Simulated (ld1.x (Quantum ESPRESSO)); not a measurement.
## LDA (PZ) PAW dataset for actinium, scalar-relativistic all-electron reference.

Ac, PAW, made with ld1.x (Quantum ESPRESSO) 7.5 (LDA (PZ), scalar-relativistic). Core [Xe] 4f14 5d10, reference 5f0 6s2 6p6 6d1 7s1.75 7p0 (charge +0.25). Waves: 6s (bound): rcut 2.00, rcutus 2.75 bohr; 7s (bound): rcut 2.00, rcutus 2.75 bohr; 6p (bound): rcut 2.85, rcutus 3.55 bohr; 7p (bound, empty): rcut 2.85, rcutus 3.55 bohr; 6d (bound): rcut 3.45, rcutus 4.20 bohr; 6d channel at 2.6 Ry: rcut 3.45, rcutus 4.20 bohr; 5f (bound, empty): rcut 1.75, rcutus 1.85 bohr; 5f channel at 0.9 Ry: rcut 1.75, rcutus 1.85 bohr. Local part: all-electron potential smoothed inside 2.65 bohr (lloc = -1). Core correction: a·sin(br)/r model core, default radius (ld1.x builds one for every PAW set, though the input has nlcc=.false.). Augmentation charge: BESSEL, radius 1.60 bohr.

Poles of the logarithmic derivatives, all-electron (AE) and pseudo (PS). s: poles at -3.1, 0.2, 3.2 (AE) and -3.1, 0.2, 3.2 (PS) Ry. p: poles at -1.6, 0.9, 4.2 (AE) and -1.6, 0.8, 4.2 (PS) Ry. d: poles at -0.1, 2.2 (AE) and -0.1, 2.2 (PS) Ry. f: poles at -0.1, 1.5, 4.3 (AE) and -0.1, 1.5, 4.3 (PS) Ry. Test radius 4.56 bohr.

- Configuration tests: test run stopped at test 5 of 9 (problems with find_qi), 1 before it not solved; not counted: 5f0 6s2 6p5 6d1 7s2 7p0 (solver errors, printed error -484 eV)
- Lowest eigenvalue of the overlap operator: -0.21 (p channel); it is negative, so in a basis up to 400 Ry S is not positive definite and the file is unfit for use

The ghost test of this file was not conclusive. Its overlap operator is not positive definite in a basis up to 400 Ry (lowest eigenvalue p -0.21), so the file is unfit for use: the generalised eigenproblem breaks down once the basis is large enough, and its test numbers describe a broken file.

Timing: the run behind this took 3.9 s on one thread (processor not recorded).
